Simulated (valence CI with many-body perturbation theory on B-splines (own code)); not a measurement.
**Forbidden lines of Ra LXXXIII**

Level of theory: valence CI with perturbative core correlation (CI+MBPT): four valence electrons over a frozen Dirac-Fock core [He], radial functions for each j: 11 s, 11 p, 10 d, 8 f, 5 g, 2 h, with the one-electron correlation potential Σ1 (screened to all orders), the two-electron term Σ2, the three-electron term Σ3, Breit, model QED; selected single and double excitations, second order for the rest, scaled by the run's own slope (own B-spline code, finite nucleus).

No measured spectrum was set against this ion. As an estimate, large intervals hold to a few tenths of a per cent, small ones and those within an open d or f shell to about a per cent. Among the levels kept, up to 1100 cm⁻¹ of a level comes from second order outside the variational space, and about a tenth of that is noise between levels of different J, which matters for small intervals.

Lines 1 to 50 of 88 in falling wavelength, among levels below 1690.2 Ry, chosen from the decays that carry over 1 % of a level's rate. Wavelengths and rates use the calculated energies. Electric multipoles are in the length gauge, E1 and E2 with the static RPA response of the core. S is in atomic units (e²a₀⁴ for E2 and M2, e²a₀⁶ for E3), for M1 in squared Bohr magnetons. Weak lines are less certain than strong ones. Lines between different terms over intervals too small for the method are left out, as are lines whose strength nearly cancels. The highest levels of a list are the least certain.

Levels are named by their leading jj configuration (3d3/2^4 stands for four electrons in 3d with j = 3/2), which in mixed levels can hold well under half, so a name can repeat and another be missing. Letters in brackets count levels of one name in rising energy.

```tsv
λ vac (Å)	Upper	Lower	Type	A (s⁻¹)	S (a.u.)
3.906	(2s 2p1/2 2p3/2^2) J=2 [a]	(2s 2p1/2^2 2p3/2) J=2	M1	2.18e+11	2.41e+00
3.865	(2s^2 2p1/2 2p3/2) J=1	(2s^2 2p1/2^2) J=0	M1	1.93e+11	1.24e+00
3.844	(2s^2 2p1/2 2p3/2) J=2	(2s^2 2p1/2^2) J=0	E2	2.20e+09	8.26e-06
3.816	(2s^2 2p3/2^2) J=2	(2s^2 2p1/2 2p3/2) J=2	M1	1.49e+11	1.54e+00
3.796	(2s^2 2p3/2^2) J=2	(2s^2 2p1/2 2p3/2) J=1	M1	1.48e+11	1.50e+00
3.793	(2s^2 2p3/2 3d5/2) J=4	(2s^2 2p1/2 3d5/2) J=3	M1	1.20e+11	2.18e+00
3.703	(2s^2 2p3/2^2) J=0	(2s^2 2p1/2 2p3/2) J=1	M1	3.14e+11	5.92e-01
0.9825	(2s 2p1/2^2 3p1/2) J=0	(2s 2p1/2^2 2p3/2) J=1	M1	3.67e+11	1.29e-02
0.9756	(2s^2 2p3/2 3p1/2) J=2	(2s^2 2p3/2^2) J=0	E2	1.59e+12	6.28e-06
0.9740	(2s^2 2p1/2 3p1/2) J=1	(2s^2 2p1/2 2p3/2) J=2	E2	4.14e+12	9.71e-06
0.9740	(2s^2 2p1/2 3p1/2) J=1	(2s^2 2p1/2 2p3/2) J=2	M1	3.12e+11	3.21e-02
0.9738	(2s 2p1/2^2 3p1/2) J=0	(2s 2p1/2^2 2p3/2) J=2	E2	8.23e+12	6.44e-06
0.9727	(2s^2 2p1/2 3p1/2) J=1	(2s^2 2p1/2 2p3/2) J=1	E2	4.14e+12	9.65e-06
0.9694	(2s^2 2p3/2 3p1/2) J=1	(2s^2 2p3/2^2) J=2	E2	4.17e+12	9.57e-06
0.9694	(2s^2 2p3/2 3p1/2) J=1	(2s^2 2p3/2^2) J=2	M1	3.10e+11	3.14e-02
0.9694	(2s^2 2p3/2 3p1/2) J=2	(2s^2 2p3/2^2) J=2	E2	5.79e+12	2.21e-05
0.9694	(2s^2 2p3/2 3p1/2) J=2	(2s^2 2p3/2^2) J=2	M1	1.87e+11	3.15e-02
0.9689	(2s^2 2p1/2 3p1/2) J=0	(2s^2 2p1/2 2p3/2) J=2	E2	8.21e+12	6.26e-06
0.9676	(2s^2 2p1/2 3p1/2) J=0	(2s^2 2p1/2 2p3/2) J=1	M1	3.62e+11	1.22e-02
0.9648	(2s 2p3/2^2 3p1/2) J=0	(2s 2p3/2^3) J=2	E2	4.34e+12	3.24e-06
0.9154	(2s 2p1/2 2p3/2 3p3/2) J=4	(2s 2p1/2 2p3/2^2) J=2 [b]	E2	2.82e+11	1.45e-06
0.9134	(2s^2 2p3/2 3d5/2) J=4	(2s 2p1/2 2p3/2^2) J=2 [b]	E2	6.70e+10	3.42e-07
0.9071	(2s 2p1/2 2p3/2 3p3/2) J=4	(2s 2p1/2 2p3/2^2) J=3	E2	2.20e+12	1.08e-05
0.9064	(2s 2p1/2 2p3/2 3p3/2) J=0 [b]	(2s 2p1/2 2p3/2^2) J=2 [b]	E2	4.81e+12	2.62e-06
0.9064	(2s^2 2p3/2 3p3/2) J=2	(2s^2 2p3/2^2) J=0	E2	1.71e+12	4.67e-06
0.9064	(2s 2p1/2 2p3/2 3p3/2) J=3 [a]	(2s 2p1/2 2p3/2^2) J=2 [a]	E2	2.72e+12	1.04e-05
0.9058	(2p1/2^2 2p3/2 3p3/2) J=0	(2p1/2^2 2p3/2^2) J=2	E2	8.20e+12	4.47e-06
0.9055	(2s 2p1/2 2p3/2 3p3/2) J=1 [d]	(2s 2p1/2 2p3/2^2) J=2 [b]	E2	2.70e+12	4.40e-06
0.9051	(2s^2 2p3/2 3d5/2) J=4	(2s 2p1/2 2p3/2^2) J=3	E2	5.56e+11	2.72e-06
0.9050	(2s 2p1/2 2p3/2 3p3/2) J=1 [d]	(2s 2p1/2 2p3/2^2) J=1 [a]	E2	2.45e+12	3.98e-06
0.9049	(2s 2p1/2^2 3p3/2) J=2	(2s 2p1/2^2 2p3/2) J=2	E2	2.76e+12	7.46e-06
0.9046	(2s^2 2p1/2 3p3/2) J=2	(2s^2 2p1/2 2p3/2) J=2	E2	2.95e+12	7.98e-06
0.9045	(2s^2 2p1/2 3p3/2) J=1	(2s^2 2p1/2 2p3/2) J=2	E2	2.12e+12	3.44e-06
0.9040	(2s 2p1/2 2p3/2 3p3/2) J=4	(2s 2p1/2 2p3/2^2) J=2 [a]	E2	1.41e+11	6.84e-07
0.9036	(2s^2 2p3/2 3p3/2) J=3	(2s^2 2p3/2^2) J=2	E2	3.38e+12	1.27e-05
0.9035	(2s^2 2p3/2 3p3/2) J=1	(2s^2 2p3/2^2) J=2	E2	3.39e+12	5.46e-06
0.9034	(2s^2 2p1/2 3p3/2) J=2	(2s^2 2p1/2 2p3/2) J=1	E2	1.28e+12	3.44e-06
0.9033	(2s^2 2p1/2 3p3/2) J=1	(2s^2 2p1/2 2p3/2) J=1	E2	2.13e+12	3.44e-06
0.8987	(2s^2 2p3/2 3p3/2) J=0	(2s^2 2p3/2^2) J=2	E2	8.61e+12	4.51e-06
0.8953	(2s 2p1/2 2p3/2 3p3/2) J=0 [b]	(2s 2p1/2 2p3/2^2) J=2 [a]	E2	1.17e+12	6.01e-07
0.8855	(2s 2p1/2 2p3/2 3d5/2) J=5	(2s 2p1/2 2p3/2^2) J=3	M2	3.32e+11	1.78e-06
0.8855	(2s 2p1/2 2p3/2 3d5/2) J=5	(2s 2p1/2 2p3/2^2) J=3	E3	1.93e+10	2.89e-07
0.8818	(2s^2 2p3/2 3d5/2) J=4	(2s^2 2p3/2^2) J=2	M2	2.67e+11	1.14e-06
0.7357	(2s 2p1/2 2p3/2 3p3/2) J=3 [a]	(2s 2p1/2^2 2p3/2) J=2	E2	1.23e+12	1.65e-06
0.7341	(2s 2p1/2 2p3/2 3p3/2) J=4	(2s 2p1/2^2 2p3/2) J=2	E2	2.66e+12	4.56e-06
0.7328	(2s^2 2p3/2 3d5/2) J=4	(2s 2p1/2^2 2p3/2) J=2	E2	2.05e+12	3.49e-06
0.7325	(2s 2p1/2 2p3/2 3p3/2) J=1 [d]	(2s 2p1/2^2 2p3/2) J=1	E2	2.84e+12	1.61e-06
0.7323	(2s^2 2p1/2 3p3/2) J=2	(2s^2 2p1/2^2) J=0	E2	4.32e+12	4.06e-06
0.7322	(2s^2 2p1/2 3p3/2) J=1	(2s^2 2p1/2^2) J=0	M1	2.22e+11	9.69e-03
0.7306	(2s^2 2p3/2 3p3/2) J=3	(2s^2 2p1/2 2p3/2) J=2	E2	2.20e+12	2.86e-06
```

Cost: the run behind this took 90 s of wall time on one thread of Arm Neoverse V2. The host was shared, so the time is rough.
